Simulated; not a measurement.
# Isomers

Structures of CH$_{5}$BSi$_{2}$, singlet, relaxed at PBE0-D4/def2-TZVP (vibrations not checked; lower isomers may exist, and structures with a doubtful reference or unclear bonds are left out). Program: an electronic-structure code. Basis: def2-TZVPP. Cores are frozen in the correlated methods. B3LYP uses VWN-RPA correlation.

Question: Rank them by CCSD(T) energy, lowest first, and give each one's height above the lowest. Links in brackets join atoms within 1.22 times the sum of their covalent radii (1.1 for two metals). (Judge from chemistry; the value comes from the calculation.)
A.
CH₅BSi₂ ([BH2][Si]1[CH][SiH2]1)
```
9
angstrom
B -0.1705 2.6050 -0.8323
Si -0.1217 0.7279 -0.2298
C 0.4756 -0.7865 -0.8218
Si 0.0827 -1.1837 0.9130
H 0.5065 3.4163 -0.2788
H -0.9149 2.9375 -1.7030
H 1.0079 -1.2148 -1.6603
H 1.1374 -1.5055 1.9144
H -1.1577 -1.9252 1.2646
```
B.
CH₅BSi₂ ([SiH][B][CH][SiH3])
```
9
angstrom
Si 1.4727 0.8885 -2.2034
C -0.5084 0.4430 0.4292
B 0.3229 0.7415 -0.6484
Si -0.9503 -1.3508 0.6057
H 1.5263 2.3872 -1.9144
H -0.9054 1.1510 1.1500
H -2.4239 -1.5423 0.5215
H -0.3002 -2.1278 -0.4817
H -0.4915 -1.8808 1.9186
```
C.
CH₅BSi₂ ([CH3][Si]1[BH][SiH]1)
```
9
angstrom
C -0.2405 1.3770 -1.2370
Si -0.0032 0.0073 0.0144
Si 0.6653 -1.9081 0.6184
B -0.2326 -0.6836 1.7867
H 0.7172 1.6362 -1.6928
H -0.6645 2.2618 -0.7595
H -0.9153 1.0391 -2.0267
H 1.3218 -3.2345 0.4117
H -0.6481 -0.4952 2.8847
```

Answer: The calculation gives: C (0.0 kJ/mol), B (81.4 kJ/mol), A (111.0 kJ/mol). Heights count from the lowest.

Question: Do PBE-D4, r2SCAN-D4, PBE0-D4, B3LYP-D4, wB97M-V, HF, MP2 give the same order? (Judge from chemistry; the calculation decides.)

Answer: Computed: All do.

The T1 diagnostic stays at or below 0.020. The restricted Hartree–Fock reference is unstable towards an unrestricted one at one or more of these structures.

For scale, one of the runs: CCSD(T)/def2-TZVPP, 216 basis functions, launched by `dft run in.yaml --threads 2 --pin off --events-out ev --progress --plain --max-ram 4352MiB`. The run took 76 s on 2 CPU threads of an Arm Neoverse V1 (shared host), with 2.9 GiB of host memory at its peak.
